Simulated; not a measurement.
Consider the ligand exchange at a B–C bond: `FC(F)(F)B(Cl)Cl` + ethanol → `CCOB(Cl)Cl` + trifluoromethane.

Calculated with an electronic-structure code (gas phase, PBE0-D4/def2-TZVP geometries, no zero-point term in ΔE). CCSD(T)/CBS is the MP2 limit (def2-TZVPP, def2-QZVPP) plus CCSD(T) − MP2 in def2-TZVPP, frozen cores. This one scheme is used for every species. Functionals use def2-TZVPP. One conformer a species, not always the lowest.

CCSD(T)/CBS gives -40.2 kcal/mol.

Problem. Another level gave -39.4 kcal/mol. Which?
A. r2SCAN-D4/def2-TZVPP
B. PBE-D4/def2-TZVPP
C. r2SCAN0/def2-TZVPP
D. BHLYP-D4/def2-TZVPP

Solution. A. r2SCAN-D4 -39.4, r2SCAN0 -40.5, PBE-D4 -37.5, BHLYP-D4 -42.0 kcal/mol.

Largest T1 diagnostic among the species: 0.013.

From BLYP to BHLYP (50 % exact exchange), in def2-TZVPP and without D4, ΔE moves by −3.4 kcal/mol. In def2-TZVPP, CCSD(T) changes the Hartree–Fock value by +3.3 kcal/mol (the triples alone add +0.3 kcal/mol) and MP2 changes it by +1.9 kcal/mol.

CCSD(T)/CBS has its own doubt, a few kJ/mol and more with outer-core shells, so smaller differences from it don't rank the levels.

Wall times of runs on species here: CCSD(T)/def2-TZVPP single point (4 runs), 4.3 s to 4.4 min each. They ran on 2 to 4 threads of Arm Neoverse V1 or Arm Neoverse V2 (where recorded), plus one NVIDIA H100 GPU for one of the runs. Some shared hosts and GPUs; development build.
